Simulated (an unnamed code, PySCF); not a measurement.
Gas-phase reaction (SMILES): C[Si](Cl)(Cl)Cl [trichloro(methyl)silane] + 4 [H][H] (H2) -> C (CH4) + 3 Cl (HCl) + [SiH4] (SiH4); energy of full hydrogenation.

Geometries: B3LYP-D3(BJ)/def2-TZVP minima from the unnamed code. Valence correlation only, unless marked. Spin-orbit coupling is left out. Non-relativistic. CBS marks a two-point X^-3 extrapolation of the correlation energy; Hartree-Fock from the larger set. [CCSD(T)-MP2]/basis is that difference in the basis named. Thermal terms are rigid-rotor harmonic-oscillator values from B3LYP-D3(BJ) frequencies (unnamed code or PySCF) at 298.15 K and 1 atm. 1 Eh = 627.5095 kcal/mol.

```json
[
 {"species": "C[Si](Cl)(Cl)Cl", "E, RI-MP2/CBS(aug-cc-pV(T+d)Z,aug-cc-pV(Q+d)Z)+[CCSD(T)-MP2]/aug-cc-pV(T+d)Z (unnamed code) (Eh)": "-1708.44181", "E, PBE0-D4/def2-TZVPD (unnamed code + dftd4) (Eh)": "-1709.63955", "H - E (Eh)": "0.05054", "G - E (Eh)": "0.01081"},
 {"species": "[H][H] (H2)", "E, RI-MP2/CBS(aug-cc-pV(T+d)Z,aug-cc-pV(Q+d)Z)+[CCSD(T)-MP2]/aug-cc-pV(T+d)Z (unnamed code) (Eh)": "-1.17524", "E, PBE0-D4/def2-TZVPD (unnamed code + dftd4) (Eh)": "-1.16831", "H - E (Eh)": "0.01336", "G - E (Eh)": "-0.00144"},
 {"species": "C (CH4)", "E, RI-MP2/CBS(aug-cc-pV(T+d)Z,aug-cc-pV(Q+d)Z)+[CCSD(T)-MP2]/aug-cc-pV(T+d)Z (unnamed code) (Eh)": "-40.46129", "E, PBE0-D4/def2-TZVPD (unnamed code + dftd4) (Eh)": "-40.47492", "H - E (Eh)": "0.04840", "G - E (Eh)": "0.02728"},
 {"species": "Cl (HCl)", "E, RI-MP2/CBS(aug-cc-pV(T+d)Z,aug-cc-pV(Q+d)Z)+[CCSD(T)-MP2]/aug-cc-pV(T+d)Z (unnamed code) (Eh)": "-460.37874", "E, PBE0-D4/def2-TZVPD (unnamed code + dftd4) (Eh)": "-460.66608", "H - E (Eh)": "0.01000", "G - E (Eh)": "-0.01120"},
 {"species": "[SiH4] (SiH4)", "E, RI-MP2/CBS(aug-cc-pV(T+d)Z,aug-cc-pV(Q+d)Z)+[CCSD(T)-MP2]/aug-cc-pV(T+d)Z (unnamed code) (Eh)": "-291.46108", "E, PBE0-D4/def2-TZVPD (unnamed code + dftd4) (Eh)": "-291.75741", "H - E (Eh)": "0.03520", "G - E (Eh)": "0.01198"}
]
```

Q: Work out ΔE and ΔH, ΔG, ΔS and the equilibrium constant at 298.15 K at the first level, then ΔH at the second.

A: 
1. ΔE = [(-40.46129) + 3×(-460.37874) + (-291.46108)] - [(-1708.44181) + 4×(-1.17524)] = 0.08418 Eh = 52.8 kcal/mol at RI-MP2/CBS(aug-cc-pV(T+d)Z,aug-cc-pV(Q+d)Z)+[CCSD(T)-MP2]/aug-cc-pV(T+d)Z.
2. The terms H - E add up to 0.00962 Eh, so ΔH = (0.08418 + (0.00962))×627.5095 = 58.9 kcal/mol.
3. The terms G - E add up to 0.00061 Eh, so ΔG = 53.2 kcal/mol, and ΔS = (0.00962 - (0.00061))×627509.5/298.15 = 19.0 cal/(mol K).
4. log10 K = -ΔG/(RT ln 10) = -39.0, with RT ln 10 = 1.3642 kcal/mol.
5. With ΔH and ΔS taken as constant, ΔG changes sign near ΔH/ΔS = 3100 K, a rough figure that leaves out heat capacities.
6. At PBE0-D4/def2-TZVPD the same steps give ΔE = 51.6 and ΔH = 57.6 kcal/mol, a shift of -1.2 from the first level (taken before rounding).
